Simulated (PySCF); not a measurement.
B3LYP has the VWN-RPA correlation part, as in Gaussian. Delta-SCF ions had no search for a lower state. Excitations are Tamm–Dancoff values on a coarser integration grid.

## ortho-P2B10H10 (charge 0, multiplicity 1)

Method: PySCF with B3LYP-D3(BJ)/def2-SVPD // PBE0-D3(BJ)/def2-SVP.

HOMO: -8.43 eV
dipole moment: 2.84 D
LUMO: -2.13 eV
HOMO–LUMO gap: 6.31 eV
S1 excitation (TDA): 5.39 eV
S1 oscillator strength: 0.002
T1 excitation (TDA): 4.88 eV
S1–T1 gap (TDA): 0.51 eV
vertical ionisation energy (Delta-SCF): 10.20 eV
vertical electron affinity (Delta-SCF): 0.44 eV
total energy: -937.1438 Ha
cost: about 19 core-minutes (a rough figure)

Bonds (Å): P1–P2 2.310, P1–B5 2.090, P1–B6 2.090, P1–B7 2.009, P1–B12 2.009, P2–B5 2.090, P2–B6 2.090, P2–B10 2.009, P2–B11 2.009, B3–B4 1.785, B3–B7 1.774, B3–B8 1.774, B3–B9 1.785, B3–B12 1.774, B3–H13 1.199, B4–B6 1.762, B4–B7 1.772, B4–B8 1.785, B4–B11 1.772, B4–H14 1.199, B5–B9 1.762, B5–B10 1.823, B5–B12 1.823, B5–H15 1.199, B6–B7 1.823, B6–B11 1.823, B6–H16 1.199, B7–B12 1.835, B7–H17 1.200, B8–B9 1.785, B8–B10 1.774, B8–B11 1.774, B8–H18 1.199, B9–B10 1.772, B9–B12 1.772, B9–H19 1.199, B10–B11 1.835, B10–H20 1.200, B11–H21 1.200, B12–H22 1.200. Bond angles (°): P2–P1–B5 56.5, P2–P1–B6 56.5, P2–P1–B7 98.8, P2–P1–B12 98.8, B5–P1–B6 93.3, B5–P1–B7 93.4, B5–P1–B12 52.8, B6–P1–B7 52.8, B6–P1–B12 93.4, B7–P1–B12 54.3, P1–P2–B5 56.5, P1–P2–B6 56.5, P1–P2–B10 98.8, P1–P2–B11 98.8, B5–P2–B6 93.3, B5–P2–B10 52.8, B5–P2–B11 93.4, B6–P2–B10 93.4, B6–P2–B11 52.8, B10–P2–B11 54.3, B4–B3–B7 59.7, B4–B3–B8 60.2, B4–B3–B9 108.2, B4–B3–B12 109.5, B4–B3–H13 122.0, B7–B3–B8 108.9, B7–B3–B9 109.5, B7–B3–B12 62.3, B7–B3–H13 119.5, B8–B3–B9 60.2, B8–B3–B12 108.9, B8–B3–H13 122.7, B9–B3–B12 59.7, B9–B3–H13 122.0, B12–B3–H13 119.5, B3–B4–B6 110.1, B3–B4–B7 59.8, B3–B4–B8 59.6, B3–B4–B11 108.5, B3–B4–H14 123.1, B6–B4–B7 62.1, B6–B4–B8 110.1, B6–B4–B11 62.1, B6–B4–H14 117.7, B7–B4–B8 108.5, B7–B4–B11 111.1, B7–B4–H14 119.9, B8–B4–B11 59.8, B8–B4–H14 123.1, B11–B4–H14 119.9, P1–B5–P2 67.1, P1–B5–B9 112.1, P1–B5–B10 114.0, P1–B5–B12 61.3, P1–B5–H15 112.5, P2–B5–B9 112.1, P2–B5–B10 61.3, P2–B5–B12 114.0, P2–B5–H15 112.5, B9–B5–B10 59.2, B9–B5–B12 59.2, B9–B5–H15 125.8, B10–B5–B12 106.5, B10–B5–H15 123.4, B12–B5–H15 123.4, P1–B6–P2 67.1, P1–B6–B4 112.1, P1–B6–B7 61.3, P1–B6–B11 114.0, P1–B6–H16 112.5, P2–B6–B4 112.1, P2–B6–B7 114.0, P2–B6–B11 61.3, P2–B6–H16 112.5, B4–B6–B7 59.2, B4–B6–B11 59.2, B4–B6–H16 125.8, B7–B6–B11 106.5, B7–B6–H16 123.4, B11–B6–H16 123.4, P1–B7–B3 114.1, P1–B7–B4 115.6, P1–B7–B6 65.9, P1–B7–B12 62.8, P1–B7–H17 110.0, B3–B7–B4 60.4, B3–B7–B6 107.9, B3–B7–B12 58.9, B3–B7–H17 125.2, B4–B7–B6 58.7, B4–B7–B12 107.4, B4–B7–H17 123.7, B6–B7–B12 109.3, B6–B7–H17 119.0, B12–B7–H17 122.2, B3–B8–B4 60.2, B3–B8–B9 60.2, B3–B8–B10 108.9, B3–B8–B11 108.9, B3–B8–H18 122.7, B4–B8–B9 108.2, B4–B8–B10 109.5, B4–B8–B11 59.7, B4–B8–H18 122.0, B9–B8–B10 59.7, B9–B8–B11 109.5, B9–B8–H18 122.0, B10–B8–B11 62.3, B10–B8–H18 119.5, B11–B8–H18 119.5, B3–B9–B5 110.1, B3–B9–B8 59.6, B3–B9–B10 108.5, B3–B9–B12 59.8, B3–B9–H19 123.1, B5–B9–B8 110.1, B5–B9–B10 62.1, B5–B9–B12 62.1, B5–B9–H19 117.7, B8–B9–B10 59.8, B8–B9–B12 108.5, B8–B9–H19 123.1, B10–B9–B12 111.1, B10–B9–H19 119.9, B12–B9–H19 119.9, P2–B10–B5 65.9, P2–B10–B8 114.1, P2–B10–B9 115.6, P2–B10–B11 62.8, P2–B10–H20 110.0, B5–B10–B8 107.9, B5–B10–B9 58.7, B5–B10–B11 109.3, B5–B10–H20 119.0, B8–B10–B9 60.4, B8–B10–B11 58.9, B8–B10–H20 125.2, B9–B10–B11 107.4, B9–B10–H20 123.7, B11–B10–H20 122.2, P2–B11–B4 115.6, P2–B11–B6 65.9, P2–B11–B8 114.1, P2–B11–B10 62.8, P2–B11–H21 110.0, B4–B11–B6 58.7, B4–B11–B8 60.4, B4–B11–B10 107.4, B4–B11–H21 123.7, B6–B11–B8 107.9, B6–B11–B10 109.3, B6–B11–H21 119.0, B8–B11–B10 58.9, B8–B11–H21 125.2, B10–B11–H21 122.2, P1–B12–B3 114.1, P1–B12–B5 65.9, P1–B12–B7 62.8, P1–B12–B9 115.6, P1–B12–H22 110.0, B3–B12–B5 107.9, B3–B12–B7 58.9, B3–B12–B9 60.4, B3–B12–H22 125.2, B5–B12–B7 109.3, B5–B12–B9 58.7, B5–B12–H22 119.0, B7–B12–B9 107.4, B7–B12–H22 122.2, B9–B12–H22 123.7.
